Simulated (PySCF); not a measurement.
Intended: boron oxyfluoride (BFO), singlet, at a GFN2-xTB geometry, CASSCF(10,9)/6-31G in PySCF.

PySCF was given this input:
```python
from pyscf import gto, scf, mcscf
import numpy

mol = gto.Mole()
mol.atom = '''
    F    -0.00000000   -0.00000000   -1.18925586
    B     0.00000000    0.00000000    0.09250322
    O     0.00000000    0.00000000    1.28009833
'''
mol.basis = '6-31g'
mol.verbose = 3
mol.build()

mf = scf.RHF(mol)
mf.kernel()
mc = mcscf.CASSCF(mf, 9, 10)
mc.fix_spin_(ss=0.0)
mc.max_cycle_macro = 1
mc.kernel()
occ = numpy.linalg.eigvalsh(mc.fcisolver.make_rdm1(mc.ci, mc.ncas, mc.nelecas))[::-1]
ss = mc.fcisolver.spin_square(mc.ci, mc.ncas, mc.nelecas)[0]
print('natural occupations', occ.round(4), ' <S^2>', round(ss, 4))
```

It wrote (shortened):

```
converged SCF energy = -198.995368338584
CASSCF energy = -199.080509725501
CASCI E = -199.080509725501  E(CI) = -26.0773494102206  S^2 = 0.0000000
natural occupations [1.9977e+00 1.9977e+00 1.9805e+00 1.9560e+00 1.9560e+00 4.6000e-02
 4.6000e-02 1.9400e-02 6.0000e-04]  <S^2> 0.0
```

What went wrong, and how is it mended?

max_cycle_macro is too small. The CASSCF stops unconverged at -199.08051 Eh. The lines above give no warning of it ("converged" refers only to the RHF step), so check `mc.converged`. Mend: leave the default.
```diff
 mc.fix_spin_(ss=0.0)
-mc.max_cycle_macro = 1
 mc.kernel()
```
The mended run converges to -199.11290 Eh.
